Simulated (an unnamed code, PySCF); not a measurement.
Reaction R1 → P1 + P2, each structure at its B3LYP-D3(BJ)/def2-TZVP stationary point, reached from a drawn start (curvature not checked).
R1: C3H11GaO (SMILES [CH3][Ga-]([CH3])([CH3])[OH2+]), charge 0, multiplicity 1.
P1: C2H7GaO (SMILES [CH3][Ga]([CH3])[OH]), charge 0, multiplicity 1.
P2: CH4 (SMILES C), charge 0, multiplicity 1.

P less R. No zero-point or thermal terms; no spin–orbit coupling. One arrangement of each flexible species, with no search for the lowest.

Run with the unnamed code (Gaussian basis) for Hartree–Fock, density functionals and correlated methods; PySCF for the D3/D4 terms. Each number belongs to the level named beside it.

Q: One of these levels gives -17.22 kcal/mol for the reaction energy. Name it.
A. SVWN5/def2-TZVPP
B. BLYP-D4/def2-TZVPP
C. PBE0/def2-TZVPP
D. HF/cc-pVQZ

A: D, HF/cc-pVQZ. The others give -6.35 (SVWN5/def2-TZVPP), -13.68 (BLYP-D4/def2-TZVPP), -11.75 (PBE0/def2-TZVPP)

The unnamed code is an electronic-structure program.
